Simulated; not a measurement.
All-electron atom: Bk+ in [Rn] 5f9 7s1.

All-electron calculation, scalar-relativistic Kohn-Sham, LDA (Slater exchange, Perdew-Wang correlation), spin-unpolarised, spherical densities, finite nucleus; Fermi nuclear charge, rms radius 5.82 fm (estimated from 0.836 A^(1/3) + 0.57 fm). Program: a radial shooting solver on a logarithmic mesh with Libxc functionals.

Energy parts (eV):
| part | energy |
|---|---|
| total | -871644.85 |
| kinetic | 1047869.08 |
| electron-nucleus | -2227385.38 |
| Hartree | 321594.18 |
| exchange-correlation | -13722.73 |

Orbitals (lengths in bohr, moments of r in powers of bohr; <r^-3> diverges for s and p1/2):
orbital  occ.  eigenvalue (eV)   <1/r>  <r^-3>      <r^2>
1s          2        -131969.3   135.1       -  0.0002250
2s          2        -25196.69   31.90       -   0.003336
2p          6        -20542.83   25.85   59640   0.003070
3s          2        -6473.347   11.70       -    0.02139
3p          6        -5197.190   10.02   14770    0.02342
3d         10        -4174.746   9.235    1561    0.01959
4s          2        -1702.830   5.127       -    0.09757
4p          6        -1286.653   4.446    3996     0.1155
4d         10        -897.9222   4.015   388.9     0.1252
4f         14        -497.0470   3.677   88.89     0.1203
5s          2        -391.4805   2.359       -     0.4036
5p          6        -258.9388   2.017    1010     0.5182
5d         10        -128.0190   1.686   81.60     0.7077
6s          2         -61.1748  0.9968       -      1.975
6p          6         -30.5710  0.7683   150.4      3.196
5f          9         -10.3443   1.097   8.821      1.929
7s          1          -9.5342  0.3475       -      14.41

The highest occupied level is 7s at -9.534 eV. The electron density at the nucleus is 1.05e+07 e/bohr^3 (large components only).

The run behind this took 1.2 s on one thread (processor not recorded).
